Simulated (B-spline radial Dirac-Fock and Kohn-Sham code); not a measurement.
# Electron-impact ionisation of Pb⁺

System: the Pb⁺ ion, [Xe] 4f14 5d10 6s2 6p1.

The computed values come from a radial finite-basis atomic code: the relativistic binary-encounter-Bethe (RBEB) model with Dirac-Fock orbital kinetic energies; direct ionisation only. For shells bound by less than 100 eV the term U + B of the denominator is divided by n when n is 3 or more, and by 2 for n = 1, 2 in singly charged ions. Excitation-autoionisation and multiple ionisation are left out; it is a semi-empirical estimate, least reliable for totals near the maximum.

Orbital inputs (open shells are filled statistically over j, and the NIST value is set on the highest orbital of the configuration average):

```csv
subshell,N,B (eV),source of B,U (eV)
1s,2,88605.0,Dirac-Fock −ε,124342.0
2s,2,16004.9,Dirac-Fock −ε,29930.3
2p1/2,2,15341.0,Dirac-Fock −ε,29750.7
2p3/2,4,13148.1,Dirac-Fock −ε,21239.2
3s,2,3919.5,Dirac-Fock −ε,9550.5
3p1/2,2,3621.5,Dirac-Fock −ε,9381.7
3p3/2,4,3126.0,Dirac-Fock −ε,7283.2
3d3/2,4,2642.1,Dirac-Fock −ε,7087.0
3d5/2,6,2537.6,Dirac-Fock −ε,6651.6
4s,2,932.5,Dirac-Fock −ε,3118.4
4p1/2,2,802.6,Dirac-Fock −ε,2976.1
4p3/2,4,679.7,Dirac-Fock −ε,2375.6
4d3/2,4,468.1,Dirac-Fock −ε,2140.3
4d5/2,6,444.9,Dirac-Fock −ε,2013.0
4f5/2,6,169.2,Dirac-Fock −ε,1623.2
4f7/2,8,164.0,Dirac-Fock −ε,1580.7
5s,2,174.9,Dirac-Fock −ε,773.1
5p1/2,2,128.5,Dirac-Fock −ε,671.2
5p3/2,4,105.5,Dirac-Fock −ε,525.3
5d3/2,4,38.68,Dirac-Fock −ε,341.7
5d5/2,6,35.90,Dirac-Fock −ε,312.3
6s,2,22.34,Dirac-Fock −ε,112.1
6p1/2,0.33,16.79,NIST ionisation energy + computed splitting,69.46
6p3/2,0.67,15.03,NIST ionisation energy,51.46
```

Problem. What cross sections does the model give, and where is the maximum?

Solution. On this grid the total peaks at 100 eV with 1.95 × 10⁻¹⁶ cm², about 6.7 times the lowest threshold.

| T (eV) | total (b) | K shell (b) | L shell (b) | M shell (b) | N shell (b) | O shell (b) | P shell (b) |
| --- | --- | --- | --- | --- | --- | --- | --- |
| 20 | 2.15e+07 | – | – | – | – | – | 2.15e+07 |
| 30 | 7.13e+07 | – | – | – | – | – | 7.13e+07 |
| 40 | 1.08e+08 | – | – | – | – | 7.16e+06 | 1.01e+08 |
| 50 | 1.43e+08 | – | – | – | – | 2.92e+07 | 1.14e+08 |
| 70 | 1.80e+08 | – | – | – | – | 5.99e+07 | 1.20e+08 |
| 100 | 1.95e+08 | – | – | – | – | 8.12e+07 | 1.14e+08 |
| 150 | 1.90e+08 | – | – | – | – | 9.10e+07 | 9.85e+07 |
| 200 | 1.76e+08 | – | – | – | 320000 | 9.04e+07 | 8.55e+07 |
| 300 | 1.51e+08 | – | – | – | 1.17e+06 | 8.26e+07 | 6.74e+07 |
| 500 | 1.17e+08 | – | – | – | 2.17e+06 | 6.70e+07 | 4.78e+07 |
| 1000 | 7.68e+07 | – | – | – | 3.17e+06 | 4.52e+07 | 2.84e+07 |
| 2000 | 4.79e+07 | – | – | – | 3.35e+06 | 2.82e+07 | 1.63e+07 |
| 3000 | 3.56e+07 | – | – | 1850 | 3.11e+06 | 2.09e+07 | 1.17e+07 |
| 5000 | 2.42e+07 | – | – | 11400 | 2.58e+06 | 1.40e+07 | 7.59e+06 |
| 10000 | 1.41e+07 | – | – | 20500 | 1.79e+06 | 8.04e+06 | 4.22e+06 |
| 15000 | 1.02e+07 | – | 29.8 | 21900 | 1.39e+06 | 5.78e+06 | 2.99e+06 |
| 20000 | 8.09e+06 | – | 144 | 21500 | 1.14e+06 | 4.57e+06 | 2.35e+06 |
| 30000 | 5.86e+06 | – | 304 | 19600 | 861000 | 3.30e+06 | 1.68e+06 |
| 50000 | 3.95e+06 | – | 426 | 16200 | 601000 | 2.21e+06 | 1.12e+06 |
| 100000 | 2.41e+06 | 0.252 | 460 | 11800 | 378000 | 1.34e+06 | 674000 |
| 200000 | 1.60e+06 | 2.40 | 426 | 8740 | 256000 | 888000 | 444000 |
| 300000 | 1.33e+06 | 3.57 | 406 | 7620 | 215000 | 738000 | 367000 |
| 1e+06 | 1.02e+06 | 6.87 | 407 | 6520 | 169000 | 568000 | 280000 |
